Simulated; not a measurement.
Reactions of C2H4OS2, SMILES `C=C(O)SS`.

Calculated with an electronic-structure code (gas phase, PBE0-D4/def2-TZVP geometries, no zero-point term in ΔE). CCSD(T)/CBS adds triple-zeta CCSD(T) − MP2 to the extrapolated MP2 energy (def2 sets, frozen cores). This one scheme is used for every species, atoms too. Functionals use def2-TZVPP. No spin–orbit coupling; open shells (•) take unrestricted orbitals. Spin–orbit coupling would lower the free atoms: a little for C, O, S. Each species was taken in one conformer, which may not be the lowest.

```json
{"reaction": "`C=C(O)SS` → `S=COCS`", "r2SCAN-D4 (kJ/mol)": "39", "HF/CBS(def2) (kJ/mol)": "22", "ωB97M-V (kJ/mol)": "37"}
{"reaction": "`C=C(O)SS` → `CSC(O)=S`", "r2SCAN-D4 (kJ/mol)": "-45", "HF/CBS(def2) (kJ/mol)": "-31", "ωB97M-V (kJ/mol)": "-35"}
{"reaction": "`C=C(O)SS` + NH₃ → `C=C(N)O` + `SS`", "r2SCAN-D4 (kJ/mol)": "8", "HF/CBS(def2) (kJ/mol)": "-27", "ωB97M-V (kJ/mol)": "2"}
{"reaction": "`C=C(O)SS` + SiH₄ → `C=C(O)[SiH3]` + `SS`", "r2SCAN-D4 (kJ/mol)": "2", "HF/CBS(def2) (kJ/mol)": "-24", "ωB97M-V (kJ/mol)": "-8"}
{"reaction": "`C=C(O)SS` + SiH₄ → `C=C([SiH3])SS` + H₂O", "r2SCAN-D4 (kJ/mol)": "-43", "HF/CBS(def2) (kJ/mol)": "-48", "ωB97M-V (kJ/mol)": "-52"}
{"reaction": "`C=C(O)SS` → 2 C• + 4 H• + O• + 2 S•", "r2SCAN-D4 (kJ/mol)": "3339", "HF/CBS(def2) (kJ/mol)": "2219", "ωB97M-V (kJ/mol)": "3332"}
```

Give the CCSD(T)/CBS values in the same order. (Best estimate.)

The program gave: 37, -37, 11, -8, -65, 3306 kJ/mol.

Largest T1 diagnostic: 0.016, for `S=COCS`.

Wall-clock times of runs on species here (3 to 11 atoms): PBE0-D4/def2-TZVPP single point (10 runs), 0.2 to 4.8 s each; CCSD(T)/def2-TZVPP single point (10 runs), 0.3 s to 3.1 min each. They ran on 2 to 4 threads of various AMD EPYC, Arm Neoverse and Intel Xeon processors (where recorded). Some hosts were shared with other jobs. The program was a development build.
